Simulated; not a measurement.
Reaction (ligand exchange at the Si–O bond): `CSBO[SiH3]` + `[OH][Al]([Cl])[Br]` → `[SiH3][O][Al]([Cl])[Br]` + `CSBO`

Gas-phase electronic energies from the program, PBE0-D4/def2-TZVP geometries. CBS: MP2 limit from def2 TZ/QZ plus the TZ coupled-cluster correction, frozen cores. Functionals use def2-TZVPP. B3LYP here is the variant with VWN-RPA as its local correlation; programs differ in this. HSE06 is defined as in plane-wave codes. For Br outer-core shells are correlated without core-valence functions, which leaves a few kJ/mol of doubt a bond. Scalar relativity is left out up to krypton. Each species was taken in one conformer, which may not be the lowest.

```
             level  ΔE (kcal/mol)  difference from CCSD(T)/CBS
       LDA (SPW92)           -3.7                          0.7
         revPBE-D4           -3.2                          1.2
           BLYP-D4           -3.7                          0.7
         r2SCAN-D4           -4.3                          0.1
            B97M-V           -4.9                         -0.5
           PBE0-D4           -4.6                         -0.2
          B3LYP-D4           -4.4                          0.0
        r2SCANh-D4           -4.5                         -0.1
        r2SCAN0-D4           -4.8                         -0.4
          HSE06-D4           -4.6                         -0.2
          BHLYP-D4           -5.3                         -0.9
      CAM-B3LYP-D4           -5.0                         -0.6
           ωB97X-V           -4.7                         -0.3
           ωB97M-V           -4.6                         -0.2
            B2PLYP           -4.9                         -0.5
               PBE           -4.2                          0.2
            revPBE           -4.5                         -0.1
              BLYP           -4.7                         -0.3
            r2SCAN           -4.4                          0.0
              PBE0           -4.9                         -0.5
             B3LYP           -5.2                         -0.8
           r2SCANh           -4.6                         -0.2
             BHLYP           -5.7                         -1.3
         CAM-B3LYP           -5.3                         -0.9
           LC-ωPBE           -5.3                         -0.9
RPA@PBE/def2-TZVPP           -4.9                         -0.5
       HF/def2-SVP           -8.6                         -4.2
      MP2/def2-SVP           -6.6                         -2.2
     CCSD/def2-SVP           -7.1                         -2.7
  CCSD(T)/def2-SVP           -6.8                         -2.4
     HF/def2-TZVPP           -6.6                         -2.2
    MP2/def2-TZVPP           -4.6                         -0.2
SCS-MP2/def2-TZVPP           -5.0                         -0.6
   CCSD/def2-TZVPP           -5.2                         -0.8
     HF/def2-QZVPP           -6.7                         -2.3
    MP2/def2-QZVPP           -4.4                          0.0
SCS-MP2/def2-QZVPP           -4.8                         -0.4
      HF/CBS(def2)           -6.8                         -2.4
     MP2/CBS(def2)           -4.2                          0.2
    CCSD/CBS(def2)           -4.8                         -0.4
       CCSD(T)/CBS           -4.4                            0
```

Largest T1 diagnostic among the species: 0.013.

The D4 term adds +0.7 kcal/mol with B3LYP and +0.3 kcal/mol with PBE0; it sums over pairs of atoms, weighted by their polarisabilities, and B3LYP, whose exchange is more repulsive, gets the larger term. From BLYP to BHLYP (50 % exact exchange), in def2-TZVPP and without D4, ΔE moves by −1.0 kcal/mol.

CCSD(T)/CBS has its own doubt, a few kJ/mol and more with outer-core shells, so smaller differences from it don't rank the levels.

Wall-clock times of runs on species here (5 to 12 atoms): revPBE-D4/def2-TZVPP single point (4 runs), 0.85 to 3.7 s each; PBE0-D4/def2-TZVPP single point (4 runs), 1.4 to 6 s each; CCSD(T)/def2-SVP single point (4 runs), 2.2 to 6 s each; r2SCANh-D4/def2-TZVPP single point (4 runs), 2 to 12 s each; wB97M-V/def2-TZVPP single point (4 runs), 4.4 to 23 s each; PBE0-D4/def2-TZVP vibrational analysis (4 runs), 59 s to 2.8 min each. They ran on 2 to 4 threads of various AMD EPYC and Arm Neoverse processors (where recorded). Some hosts were shared, and the program was a development build.
